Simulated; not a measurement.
Species: Mt. Configuration: [Hg] 5f14 6p4 6d7 7s2 7p2 (a chosen configuration; the ground configuration is not known). All-electron calculation, scalar-relativistic Kohn-Sham, B86b exchange with PBE correlation, spin-polarised, spherical densities, finite nucleus; open shells are filled with parallel spins first (spin-orbit coupling, left out, can overturn this in heavy ions); Fermi nuclear charge, rms radius 6.02 fm (estimated from 0.836 A^(1/3) + 0.57 fm). Program: a radial shooting solver on a logarithmic mesh with Libxc functionals.

Normalised radial functions P(r) = r R(r), r in bohr:

```
   r/bohr * 6p down, o 7p down (the largest magnitude, 1, reaches the edge; | marks zero, & curves that meet)
0.0007524                             &
 0.001045                             &
 0.001438                             &
 0.001997                             &
 0.002772                             o*
 0.003848                             o*
 0.005299                             o *
 0.007356                             |o *
  0.01021                             |o  *
  0.01406                             |o   *
  0.01952                             | o   *
   0.0271                             | o   *
  0.03732                             |o *
  0.05181                           * o
  0.07192                      *    o |
  0.09984                      *    o |
   0.1375                             o*
   0.1909                             |  o       *
   0.2649                             | o   *
   0.3649                  *       o  |
   0.5065               *         o   |
   0.7031                             | o    *
   0.9683                             |      o                   *
    1.344                             |  o                      *
    1.866                      o      |            *
     2.59               o             |   *
    3.567              o              |*
    4.952                  o          *
    6.874                        o    *
    9.467                           o *
    13.14                             &
```

6p down: eigenvalue -59.146 eV, 4 radial nodes at r = 0.0471, 0.133, 0.299, 0.646 bohr, <r> = 1.23 bohr, 90 % of the charge inside 1.76 bohr. 7p down (empty): eigenvalue -2.103 eV, 5 radial nodes at r = 0.0471, 0.133, 0.297, 0.630, 1.48 bohr, <r> = 3.93 bohr, 90 % of the charge inside 5.96 bohr.

Run time: the calculation behind this took 5.5 s of wall time on one thread (processor not recorded).
